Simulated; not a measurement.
Task: Method: non-relativistic Kohn-Sham, LDA (Slater exchange, Perdew-Wang correlation), spin-polarised, spherical densities, point nucleus; open shells are filled with parallel spins first (spin-orbit coupling, left out, can overturn this in heavy ions); computed with a radial shooting solver on a logarithmic mesh with Libxc functionals. Response by self-consistent Sternheimer equations with the Hartree and adiabatic LDA kernel. For heavy and open-shell atoms this level of theory can miss by tens of per cent. Estimate the static dipole polarisabilities of Bi5+ ([Xe] 4f14 5d10) and At7+ ([Xe] 4f14 5d10) and the C6 coefficients of the three pairs.

Result: alpha = 2.677 and 1.725 bohr^3; C6 = 12.58 (Bi5+-Bi5+), 9.211 (Bi5+-At7+), 6.830 (At7+-At7+) hartree bohr^6.

Cost: two timed runs behind this needed 1.7 s of wall time each, on one thread (processor not recorded).
